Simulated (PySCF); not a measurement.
This PySCF input asks for the NMR shieldings of `InChI=1S/CH9BO2Si2/c1-6-4-2-3-5/h2H,6H2,1,5H3`; the geometry comes from GFN2-xTB.

```python
import basis_set_exchange as bse
import numpy as np
from pyscf import gto, dft
from pyscf.prop import nmr

atoms = """
C    -2.878878   -0.066493    0.073391
Si   -1.205270    0.515321   -0.601540
O    -0.293613   -0.816150   -0.744036
B     0.896240   -1.409322   -0.704219
O     2.016871   -0.781540   -0.358305
Si    2.840241    0.525080    0.107050
H    -3.299349   -0.861992   -0.536653
H    -3.590908    0.753091    0.085018
H    -2.798259   -0.444656    1.089858
H    -0.610800    1.504661    0.306920
H    -1.307112    1.060378   -1.959113
H     0.962798   -2.553014   -0.988267
H     3.189269    0.275585    1.505519
H     4.002831    0.541327   -0.778922
H     2.071526    1.765714   -0.024268
"""
names = dict.fromkeys(["C", "Si", "O", "B", "H"], "pcSseg-1")
basis = {el: gto.basis.parse(bse.get_basis(n, elements=[el], fmt="nwchem")) for el, n in names.items()}
mol = gto.M(atom=atoms, basis=basis, charge=0, verbose=0)
mf = dft.RKS(mol, xc="PBE0")
mf.grids.level = 2
mf.grids.alignment = dft.numint.BLKSIZE   # the property module wants whole blocks of grid points
mf.conv_tol = 1e-9
mf.kernel()

calc = nmr.RKS(mf)   # GIAO
C = mf.mo_coeff
Co = C[:, mf.mo_occ > 0]
resp = mf.gen_response(singlet=True, hermi=2)
def vind(x):   # induced exchange potential for any number of trial vectors
    d = np.einsum("pi,xij,qj->xpq", C, 2 * x.reshape(-1, C.shape[1], Co.shape[1]), Co, optimize=True)
    return np.einsum("xpq,pi,qj->xij", resp(d - d.transpose(0, 2, 1)), C, Co, optimize=True).ravel()
mo1, _ = nmr.rhf.solve_mo1(calc, with_cphf=vind)
sigma = calc.kernel(mo1)
for i, s in enumerate(sigma):   # ppm
    print("%2d %-2s %9.2f" % (i, mol.atom_pure_symbol(i), np.trace(s) / 3))
```

Question: What are the results?

Answer: 
```
 0 C     186.82
 1 Si    376.35
 2 O     208.65
 3 B      81.22
 4 O     227.62
 5 Si    396.46
 6 H      31.00
 7 H      31.90
 8 H      31.09
 9 H      26.16
10 H      26.52
11 H      27.64
12 H      26.55
13 H      26.55
14 H      26.25
```

These numbers come from an equivalent density-fitted implementation of the same equations, which agrees with the script to about 0.01 ppm for H and up to a few tenths of a ppm for heavy atoms, so last digits may differ.

Size and cost of the density-fitted run: 161 basis functions, 33 s wall time on 1 thread of an Arm Neoverse N1, shared host; peak memory 0.73 GiB.
